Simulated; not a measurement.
Born–Oppenheimer molecular dynamics of C₂H₅BOS (10 atoms, charge 0, multiplicity 1). It goes on from the last frame of an earlier run, with new velocities.

These are results of an electronic-structure code, RKS PBE-D4/STO-3G, not measurements.

| Quantity | Value |
| --- | --- |
| ensemble | NVE (velocity Verlet) |
| time step | 1 fs |
| steps asked | 266 |
| starting velocities drawn for | 700 K |
| masses | H 3.016 u |
| seed | 758199 |

Frames 5 fs apart, positions in Å, forces in eV/Å.

Velocities at 50 fs (Å/ps):

```
C -6.52 -6.43 1.73
C 8.61 3.40 3.94
S -2.76 1.06 -3.24
B -6.16 -3.26 -5.08
O 1.77 1.74 7.01
H 16.63 6.46 0.53
H -6.43 -7.59 0.00
H 5.97 -0.17 2.51
H 2.82 19.17 -16.82
H 14.75 -14.58 6.68
```

```xyz
10
Properties=species:S:1:pos:R:3:forces:R:3 time_fs=50 energy_less_start_eV=0.240 T=470
C -0.397 -0.033 -1.397 -1.52 -0.25 -0.19
C -0.529 -1.080 -0.504 -0.53 1.98 -0.74
S 0.415 -1.342 0.963 0.49 -1.63 -0.01
B 0.886 0.294 1.540 -0.20 -0.44 -0.10
O 0.466 1.428 0.934 0.08 0.62 -0.08
H -1.222 0.317 -2.106 0.91 -1.06 0.76
H 0.531 0.471 -1.588 1.22 0.67 0.08
H -1.477 -1.625 -0.598 -0.29 -0.44 0.39
H 1.516 0.229 2.550 -0.25 0.55 -0.36
H -0.089 1.149 0.079 0.10 0.00 0.24
10
Properties=species:S:1:pos:R:3:forces:R:3 time_fs=55 energy_less_start_eV=0.407 T=310
C -0.430 -0.062 -1.390 3.26 1.67 -0.14
C -0.500 -1.051 -0.492 -2.93 -0.56 -0.40
S 0.404 -1.344 0.948 1.20 -1.86 0.83
B 0.857 0.275 1.516 0.66 0.25 0.64
O 0.475 1.441 0.966 -0.36 0.25 -0.95
H -1.135 0.311 -2.093 -1.68 -0.44 -1.05
H 0.536 0.455 -1.581 -0.06 0.09 0.44
H -1.449 -1.639 -0.568 0.27 -0.05 0.39
H 1.524 0.338 2.463 0.14 -0.21 0.58
H -0.020 1.088 0.114 -0.50 0.85 -0.33
10
Properties=species:S:1:pos:R:3:forces:R:3 time_fs=60 energy_less_start_eV=0.380 T=335
C -0.412 -0.059 -1.390 1.20 1.76 -1.33
C -0.524 -1.029 -0.487 -1.53 -0.73 0.36
S 0.402 -1.358 0.939 1.26 -1.38 0.90
B 0.841 0.262 1.506 1.11 1.00 1.01
O 0.478 1.457 0.984 -0.52 -0.41 -1.27
H -1.151 0.262 -2.139 -0.30 -0.65 0.00
H 0.550 0.453 -1.542 0.19 0.31 0.17
H -1.411 -1.661 -0.511 -0.80 -0.29 -0.15
H 1.541 0.430 2.418 0.15 -0.79 0.77
H 0.012 1.091 0.126 -0.77 1.17 -0.48
10
Properties=species:S:1:pos:R:3:forces:R:3 time_fs=65 energy_less_start_eV=0.206 T=503
C -0.371 -0.028 -1.411 -2.30 -1.22 -0.13
C -0.578 -1.018 -0.478 0.47 0.85 -0.30
S 0.409 -1.383 0.936 0.86 -0.15 0.61
B 0.849 0.269 1.517 0.76 0.82 0.40
O 0.473 1.468 0.984 -0.33 -0.56 -0.95
H -1.191 0.167 -2.189 1.43 -0.19 0.89
H 0.583 0.477 -1.492 0.61 0.55 -0.28
H -1.430 -1.702 -0.465 -0.83 0.11 -0.61
H 1.568 0.464 2.430 -0.14 -0.85 0.36
H -0.015 1.181 0.105 -0.52 0.63 0.01
10
Properties=species:S:1:pos:R:3:forces:R:3 time_fs=70 energy_less_start_eV=0.254 T=457
C -0.365 -0.015 -1.432 0.52 -1.57 2.24
C -0.625 -0.995 -0.473 0.66 0.05 0.01
S 0.422 -1.409 0.938 0.22 1.24 0.12
B 0.872 0.293 1.536 -0.24 -0.25 -0.81
O 0.465 1.471 0.971 0.03 -0.05 -0.23
H -1.141 0.060 -2.188 0.00 0.67 -0.89
H 0.643 0.532 -1.462 -1.55 -0.68 -0.36
H -1.504 -1.727 -0.465 0.60 1.31 -0.66
H 1.585 0.433 2.472 -0.26 -0.39 -0.01
H -0.081 1.319 0.085 0.02 -0.34 0.60
10
Properties=species:S:1:pos:R:3:forces:R:3 time_fs=75 energy_less_start_eV=0.271 T=440
C -0.356 -0.033 -1.416 -0.48 -0.89 0.61
C -0.658 -0.970 -0.467 1.56 -0.53 1.03
S 0.437 -1.426 0.941 -0.41 2.03 -0.25
B 0.891 0.312 1.538 -0.89 -1.09 -1.25
O 0.456 1.473 0.954 0.59 0.41 0.81
H -1.076 0.000 -2.241 0.12 0.66 -0.46
H 0.602 0.544 -1.458 -0.60 -0.42 -0.15
H -1.543 -1.661 -0.516 0.28 0.72 -0.33
H 1.582 0.371 2.513 -0.34 0.11 -0.45
H -0.148 1.432 0.107 0.18 -1.00 0.43
10
Properties=species:S:1:pos:R:3:forces:R:3 time_fs=80 energy_less_start_eV=0.320 T=394
C -0.357 -0.069 -1.389 -1.81 0.14 -2.36
C -0.661 -0.955 -0.441 1.51 -0.82 1.28
S 0.449 -1.428 0.942 -0.73 1.95 -0.29
B 0.891 0.308 1.514 -0.90 -1.09 -0.75
O 0.457 1.481 0.949 0.89 0.31 1.37
H -1.003 -0.010 -2.323 0.41 0.18 1.16
H 0.523 0.530 -1.465 1.43 0.58 0.13
H -1.565 -1.543 -0.592 -0.56 -0.57 0.25
H 1.552 0.316 2.519 -0.26 0.36 -0.70
H -0.203 1.470 0.161 0.02 -1.04 -0.09
10
Properties=species:S:1:pos:R:3:forces:R:3 time_fs=85 energy_less_start_eV=0.358 T=356
C -0.383 -0.099 -1.401 2.43 1.55 0.11
C -0.639 -0.957 -0.395 -1.15 -0.58 -1.57
S 0.455 -1.416 0.941 -0.66 0.96 -0.01
B 0.871 0.281 1.474 -0.43 -0.11 0.06
O 0.469 1.493 0.962 0.03 -0.20 0.53
H -0.912 -0.005 -2.336 -1.38 -0.12 -0.41
H 0.529 0.544 -1.463 -0.09 -0.58 0.29
H -1.614 -1.460 -0.645 0.63 -0.61 1.22
H 1.504 0.288 2.473 0.21 0.29 -0.28
H -0.251 1.427 0.213 0.42 -0.60 0.07
10
Properties=species:S:1:pos:R:3:forces:R:3 time_fs=90 energy_less_start_eV=0.405 T=310
C -0.371 -0.104 -1.414 1.48 0.34 0.87
C -0.635 -0.968 -0.378 -1.14 0.79 -3.26
S 0.457 -1.397 0.940 -0.73 -0.39 -0.05
B 0.843 0.253 1.435 0.47 1.18 1.03
O 0.481 1.502 0.984 -0.91 -0.84 -0.37
H -0.914 -0.007 -2.363 -0.89 -0.13 0.32
H 0.543 0.523 -1.441 0.17 -0.36 0.03
H -1.625 -1.428 -0.607 0.37 -0.87 1.13
H 1.472 0.282 2.408 0.70 0.04 0.37
H -0.269 1.339 0.269 0.47 0.23 -0.08
10
Properties=species:S:1:pos:R:3:forces:R:3 time_fs=95 energy_less_start_eV=0.314 T=399
C -0.333 -0.102 -1.414 -1.73 -0.44 -1.36
C -0.650 -0.965 -0.419 0.70 0.34 -0.61
S 0.453 -1.380 0.937 -1.09 -0.81 -0.71
B 0.826 0.248 1.420 1.49 1.05 2.03
O 0.481 1.499 1.001 -0.98 -0.53 -0.54
H -0.980 -0.017 -2.363 0.71 0.14 1.61
H 0.577 0.477 -1.416 1.03 0.32 -0.22
H -1.613 -1.464 -0.486 -0.56 -0.74 0.11
H 1.493 0.279 2.367 0.65 -0.08 0.42
H -0.256 1.268 0.314 -0.22 0.75 -0.74
10
Properties=species:S:1:pos:R:3:forces:R:3 time_fs=100 energy_less_start_eV=0.245 T=466
C -0.319 -0.104 -1.435 0.78 0.53 0.03
C -0.657 -0.960 -0.472 -0.17 -1.83 2.45
S 0.441 -1.368 0.930 -0.80 -0.27 -0.85
B 0.840 0.265 1.447 1.38 -0.16 1.51
O 0.466 1.489 1.010 -0.92 0.12 -0.57
H -1.008 -0.014 -2.261 -0.33 0.71 -0.95
H 0.669 0.443 -1.409 -0.90 -0.55 -0.47
H -1.625 -1.548 -0.355 0.78 0.76 -0.92
H 1.565 0.272 2.360 0.34 0.06 0.31
H -0.254 1.252 0.306 -0.16 0.64 -0.55
10
Properties=species:S:1:pos:R:3:forces:R:3 time_fs=105 energy_less_start_eV=0.213 T=495
C -0.296 -0.102 -1.456 -0.89 -1.15 1.31
C -0.663 -0.984 -0.482 1.22 -0.07 1.61
S 0.424 -1.359 0.918 0.09 -0.02 0.02
B 0.881 0.280 1.504 -0.02 -0.23 -0.52
O 0.438 1.479 1.011 -0.26 -0.06 -0.01
H -1.054 0.043 -2.216 0.03 0.72 -1.05
H 0.707 0.376 -1.437 -0.49 -0.09 -0.44
H -1.591 -1.582 -0.294 -0.01 0.68 -1.28
H 1.664 0.271 2.377 0.00 0.24 0.20
H -0.262 1.284 0.258 0.34 -0.02 0.16
```

Of the whole run (266 fs, mean temperature of the second half 400 K): The conserved energy stayed within 0.56 meV per atom of its start (net change 0.4 meV per atom), so the integration is sound. Over the second half the temperature averaged 0.57 of the 700 K drawn at the start: a run that starts near a minimum puts about half its kinetic energy into the potential. A run of 0.27 ps of so small a system gives no equilibrium averages. Limits of this set-up: minimal basis.

Run time: 5.5 min on 1 thread of Arm Neoverse V2, with other jobs on the host, peak memory 0.081 GiB.
